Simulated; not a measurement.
Computed with an electronic-structure code on PBE0-D4/def2-TZVP structures; ΔE is electronic, products minus reactants. CBS: MP2 limit from def2 TZ/QZ plus the TZ coupled-cluster correction, frozen cores. Functionals use def2-TZVPP. B3LYP here is the variant with VWN-RPA as its local correlation; programs differ in this. def2 core potentials past Kr. For Sn outer-core shells are correlated without core-valence functions, which leaves a few kJ/mol of doubt a bond. Each species was taken in one conformer, which may not be the lowest.

`C[SiH2][SiH](C)F` + `[OH][SnH2][F]` → `C[SiH2][SnH2][F]` + `C[SiH](O)F`  (redistribution)

`C[SiH2][SiH](C)F`:

Z-matrix (Å, degrees):
```
C
Si 1 1.876
H 1 1.092 2 110.9
H 1 1.092 2 110.5 3 120.1
H 1 1.092 2 110.7 3 -120.2
Si 2 2.346 1 112.0 3 -179.5
H 2 1.493 1 110.4 3 60.5
H 2 1.492 1 110.4 3 -57.7
F 6 1.614 2 108.2 1 55.5
C 6 1.861 2 113.4 1 176.0
H 6 1.492 2 110.5 1 -60.4
H 10 1.093 6 110.8 2 -178.1
H 10 1.092 6 111.3 2 -57.3
H 10 1.094 6 110.0 2 62.4
```

`[OH][SnH2][F]`:

```xyz
6

O    -0.718   -1.330   -0.118
Sn    0.389    0.246    0.177
F     0.258    1.269   -1.445
H    -1.644   -1.132   -0.281
H    -0.265    1.264    1.371
H     1.980   -0.317    0.296
```

`C[SiH2][SnH2][F]`:

Cartesian coordinates in Å:
```
C 0.786 -1.433 0.703
Si 0.977 0.212 -0.168
Sn -1.334 1.287 -0.466
F -2.426 -0.213 -1.034
H 0.097 -2.075 0.151
H 1.750 -1.941 0.780
H 0.389 -1.295 1.711
H 1.579 0.047 -1.519
H 1.834 1.151 0.607
H -2.119 1.828 0.954
H -1.533 2.432 -1.718
```

`C[SiH](O)F`:

Cartesian coordinates in Å:
```
C 0.431 -0.541 0.925
Si -0.440 0.566 -0.275
O 0.215 0.533 -1.772
F -1.965 0.084 -0.341
H -0.037 -0.483 1.911
H 1.480 -0.250 1.027
H 0.396 -1.585 0.601
H -0.438 1.989 0.121
H 0.358 -0.313 -2.197
```

| level | ΔE (kJ/mol) | difference from CCSD(T)/CBS |
| --- | --- | --- |
| PBE-D4 | -114.9 | 10.9 |
| r2SCAN-D4 | -124.8 | 1.0 |
| PBE0-D4 | -123.3 | 2.5 |
| B3LYP-D4 | -125.6 | 0.2 |
| ωB97M-V | -130.3 | -4.5 |
| PBE | -115.4 | 10.4 |
| r2SCAN | -125.2 | 0.6 |
| PBE0 | -123.9 | 1.9 |
| B3LYP | -126.2 | -0.4 |
| HF/def2-TZVPP | -135.8 | -10.0 |
| MP2/def2-TZVPP | -130.8 | -5.0 |
| SCS-MP2/def2-TZVPP | -127.3 | -1.5 |
| HF/def2-QZVPP | -135.1 | -9.3 |
| SCS-MP2/def2-QZVPP | -127.1 | -1.3 |
| HF/CBS(def2) | -134.9 | -9.1 |
| CCSD/CBS(def2) | -128.7 | -2.9 |
| CCSD(T)/CBS | -125.8 | 0 |

Largest T1 diagnostic among the species: 0.014.

In def2-TZVPP, CCSD(T) changes the Hartree–Fock value by +10.2 kJ/mol (the triples alone add +2.9 kJ/mol) and MP2 changes it by +5.0 kJ/mol. From PBE to PBE0 (25 % exact exchange), in def2-TZVPP and without D4, ΔE moves by −8.5 kJ/mol.

CCSD(T)/CBS has its own doubt, a few kJ/mol and more with outer-core shells, so smaller differences from it don't rank the levels.

Wall times of runs on species here (6 to 14 atoms): PBE-D4/def2-TZVPP single point (4 runs), 1 to 2.5 s each; r2SCAN-D4/def2-TZVPP single point (4 runs), 1.6 to 3.9 s each; B97M-V/def2-TZVPP single point (3 runs), 4.1 to 6.5 s each; wB97M-V/def2-TZVPP single point (4 runs), 3.8 to 9 s each; PBE0-D4/def2-TZVP relaxation (4 runs), 12 to 22 s each; PBE0-D4/def2-TZVP vibrational analysis (3 runs), 45 s to 1.8 min each. They ran on 2 to 4 threads of AMD EPYC 7R13 or AMD EPYC 9R45 (where recorded). Some hosts were shared with other jobs. The program was a development build.
